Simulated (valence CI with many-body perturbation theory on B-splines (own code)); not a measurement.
# Fm⁶⁹⁺: electric-dipole lines

Computed by configuration interaction combined with many-body perturbation theory (CI+MBPT): three valence electrons over a frozen Dirac-Fock core [Ar] 3d10, a basis of 11 s, 11 p, 10 d, 8 f, 5 g, 2 h functions for each j, with the one-electron correlation potential Σ1, the two-electron term Σ2, the three-electron term Σ3, Breit, model QED; selected CI, second order for the rest, scaled by the run's own slope (own B-spline code, finite nucleus).

The last digits are not significant, and no measured levels were compared; by estimate large intervals hold to a few tenths of a per cent, small ones and those within an open d or f shell to about a per cent.

Lines 51 to 100 of 568 in falling wavelength, among levels below 160.97 Ry, chosen from the strongest by gf and those to the six lowest levels. Wavelengths and rates use the calculated energies. Electric multipoles are in the length gauge, E1 and E2 with the static RPA response of the core. Weak lines are less certain than strong ones. Lines between different terms over intervals too small for the method are left out, as are lines whose strength nearly cancels. Where a level lies close to another of its J and parity, the split of strength between their lines is uncertain. The highest levels of a list are the least certain.

Levels are named by their leading jj configuration (3d3/2^4 stands for four electrons in 3d with j = 3/2), which in mixed levels can hold well under half, so a name can repeat and another be missing. Letters in brackets count levels of one name in rising energy.

| λ vac (nm) | Upper | Lower | A (s⁻¹) | log gf | Branch % |
| --- | --- | --- | --- | --- | --- |
| 6.552 | (4p1/2 4p3/2 4f7/2) J=11/2 | (4s 4p3/2 4f7/2) J=11/2 | 6.04e+10 | -0.33 | 1.3 |
| 6.545 | (4p1/2^2 4p3/2) J=3/2 | (4s 4p1/2 4p3/2) J=5/2 | 1.39e+11 | -0.45 | 3.4 |
| 6.493 | (4p1/2 4p3/2^2) J=5/2 | (4s 4p3/2^2) J=5/2 | 6.54e+10 | -0.61 | 0.7 |
| 6.425 | (4p1/2 4p3/2 4d5/2) J=9/2 | (4s 4p3/2 4d5/2) J=9/2 | 6.24e+10 | -0.41 | 1.4 |
| 6.414 | (4p1/2 4p3/2 4d3/2) J=5/2 [b] | (4s 4p3/2 4d3/2) J=7/2 | 1.07e+11 | -0.40 | 0.6 |
| 6.103 | (4p1/2^2 4p3/2) J=3/2 | (4s 4p1/2 4p3/2) J=3/2 [a] | 3.64e+10 | -1.09 | 0.9 |
| 5.756 | (4s 4p1/2 4d3/2) J=3/2 [a] | (4s 4p1/2 4p3/2) J=3/2 [b] | 4.32e+10 | -1.07 | 9.9 |
| 5.424 | (4s 4p1/2 4d3/2) J=5/2 | (4s 4p1/2 4p3/2) J=3/2 [b] | 1.14e+10 | -1.52 | 11.2 |
| 5.324 | (4s 4p1/2 4d3/2) J=3/2 [a] | (4s 4p1/2 4p3/2) J=5/2 | 1.47e+10 | -1.60 | 3.4 |
| 5.116 | (4p1/2 4d3/2 4d5/2) J=9/2 | (4p1/2 4p3/2 4d5/2) J=9/2 | 8.83e+10 | -0.46 | 7.1 |
| 5.039 | (4s 4p1/2 4d3/2) J=5/2 | (4s 4p1/2 4p3/2) J=5/2 | 5.53e+10 | -0.90 | 54.1 |
| 5.028 | (4s 4p1/2 4d3/2) J=3/2 [a] | (4s 4p1/2 4p3/2) J=3/2 [a] | 1.47e+10 | -1.65 | 3.4 |
| 5.004 | (4p1/2 4d3/2 4f5/2) J=9/2 | (4p1/2 4d3/2 4d5/2) J=9/2 | 6.66e+10 | -0.60 | 37.4 |
| 4.988 | (4s 4p1/2 4d3/2) J=1/2 | (4s 4p1/2 4p3/2) J=3/2 [b] | 5.01e+09 | -2.43 | 0.0 |
| 4.909 | (4s 4p1/2 4d3/2) J=3/2 [b] | (4s 4p1/2 4p3/2) J=3/2 [b] | 1.20e+10 | -1.76 | 0.1 |
| 4.773 | (4s 4p1/2 4d3/2) J=5/2 | (4s 4p1/2 4p3/2) J=3/2 [a] | 1.49e+09 | -2.51 | 1.5 |
| 4.772 | (4s^2 4d3/2) J=3/2 | (4s^2 4p3/2) J=3/2 | 2.97e+10 | -1.39 | 0.2 |
| 4.591 | (4s 4p1/2 4d3/2) J=3/2 [b] | (4s 4p1/2 4p3/2) J=5/2 | 8.78e+08 | -2.95 | 0.0 |
| 4.513 | (4s 4d5/2 4f7/2) J=7/2 [a] | (4s 4d5/2^2) J=7/2 | 9.77e+10 | -0.62 | 5.7 |
| 4.432 | (4s 4p1/2 4d3/2) J=1/2 | (4s 4p1/2 4p3/2) J=3/2 [a] | 1.63e+10 | -2.02 | 0.1 |
| 4.418 | (4s 4p3/2 4f7/2) J=7/2 [b] | (4s 4p3/2 4d5/2) J=5/2 [b] | 1.73e+11 | -0.39 | 1.9 |
| 4.383 | (4p1/2 4p3/2 4f7/2) J=7/2 [b] | (4p1/2 4p3/2 4d5/2) J=5/2 [b] | 1.29e+11 | -0.53 | 1.7 |
| 4.382 | (4s 4d5/2 4f7/2) J=9/2 [a] | (4s 4d5/2^2) J=9/2 | 1.36e+11 | -0.41 | 8.0 |
| 4.372 | (4p1/2 4p3/2 4f7/2) J=9/2 [b] | (4p1/2 4p3/2 4d5/2) J=7/2 [b] | 1.53e+11 | -0.36 | 3.4 |
| 4.369 | (4s 4p1/2 4d3/2) J=3/2 [b] | (4s 4p1/2 4p3/2) J=3/2 [a] | 3.33e+10 | -1.42 | 0.2 |
| 4.365 | (4s 4p3/2 4f7/2) J=3/2 | (4s 4p3/2 4d5/2) J=1/2 | 2.85e+11 | -0.49 | 22.4 |
| 4.356 | (4s 4d5/2 4f7/2) J=3/2 [a] | (4s 4d5/2^2) J=3/2 | 2.58e+11 | -0.53 | 13.0 |
| 4.325 | (4p1/2 4p3/2 4f7/2) J=3/2 | (4p1/2 4p3/2 4d5/2) J=1/2 | 2.33e+11 | -0.58 | 4.7 |
| 4.304 | (4p1/2 4p3/2 4f7/2) J=5/2 [b] | (4p1/2 4p3/2 4d5/2) J=3/2 [b] | 2.25e+11 | -0.43 | 3.3 |
| 4.303 | (4s 4d3/2 4f7/2) J=7/2 [b] | (4s 4d3/2 4d5/2) J=5/2 [b] | 2.43e+11 | -0.27 | 2.0 |
| 4.300 | (4s 4p3/2 4f7/2) J=9/2 [a] | (4s 4p3/2 4d5/2) J=7/2 [a] | 1.56e+11 | -0.37 | 9.0 |
| 4.284 | (4s 4d5/2 4f7/2) J=5/2 [a] | (4s 4d5/2^2) J=5/2 | 3.39e+11 | -0.25 | 17.8 |
| 4.283 | (4s 4d3/2 4f7/2) J=5/2 [b] | (4s 4d3/2 4d5/2) J=3/2 [b] | 2.01e+11 | -0.48 | 1.6 |
| 4.282 | (4s 4d3/2 4f7/2) J=3/2 | (4s 4d3/2 4d5/2) J=1/2 | 3.46e+11 | -0.42 | 2.8 |
| 4.265 | (4s 4p1/2 4f7/2) J=5/2 | (4s 4p1/2 4d5/2) J=3/2 | 5.23e+11 | -0.07 | 75.3 |
| 4.265 | (4s 4p1/2 4f7/2) J=7/2 [b] | (4s 4p1/2 4d5/2) J=5/2 [b] | 4.17e+11 | -0.04 | 77.1 |
| 4.258 | (4s 4p3/2 4f7/2) J=5/2 [b] | (4s 4p3/2 4d5/2) J=3/2 [b] | 2.97e+11 | -0.32 | 3.0 |
| 4.240 | (4s 4p3/2 4f7/2) J=7/2 [a] | (4s 4p3/2 4d5/2) J=5/2 [a] | 2.53e+11 | -0.26 | 10.7 |
| 4.239 | (4s 4d5/2 4f7/2) J=1/2 | (4s 4d5/2^2) J=1/2 | 5.91e+11 | -0.50 | 28.8 |
| 4.237 | (4s 4p3/2 4f7/2) J=5/2 [a] | (4s 4p3/2 4d5/2) J=3/2 [a] | 3.50e+11 | -0.25 | 16.1 |
| 4.220 | (4s 4d5/2 4f7/2) J=11/2 [a] | (4s 4d5/2^2) J=9/2 | 1.04e+11 | -0.48 | 7.7 |
| 4.213 | (4s^2 4f7/2) J=7/2 | (4s^2 4d5/2) J=5/2 | 5.36e+11 | 0.06 | 99.9 |
| 4.211 | (4s 4d3/2 4f7/2) J=5/2 [b] | (4s 4d3/2 4d5/2) J=5/2 [b] | 1.41e+11 | -0.65 | 1.1 |
| 4.208 | (4s 4d5/2 4f7/2) J=3/2 [b] | (4s 4d5/2^2) J=1/2 | 4.28e+11 | -0.34 | 19.3 |
| 4.205 | (4s 4d5/2 4f7/2) J=5/2 [b] | (4s 4d5/2^2) J=3/2 | 7.78e+11 | 0.09 | 34.3 |
| 4.204 | (4p1/2^2 4f7/2) J=7/2 | (4p1/2^2 4d5/2) J=5/2 | 3.96e+11 | -0.08 | 57.5 |
| 4.199 | (4s 4p1/2 4f7/2) J=7/2 [a] | (4s 4p1/2 4d5/2) J=5/2 [a] | 4.80e+11 | 0.01 | 96.6 |
| 4.194 | (4s 4d3/2 4f7/2) J=7/2 [b] | (4s 4d3/2 4d5/2) J=7/2 [b] | 1.15e+11 | -0.61 | 1.0 |
| 4.189 | (4s 4p1/2 4f7/2) J=9/2 | (4s 4p1/2 4d5/2) J=7/2 | 3.96e+11 | 0.02 | 86.7 |
| 4.184 | (4p1/2 4p3/2 4f7/2) J=7/2 [a] | (4p1/2 4p3/2 4d5/2) J=5/2 [a] | 2.86e+11 | -0.22 | 5.5 |

Time and hardware: the calculation behind this took 2.3 min of wall time on one thread of Intel Xeon Platinum 8259CL (Skylake/Cascade Lake). The host was shared, so the time is rough.
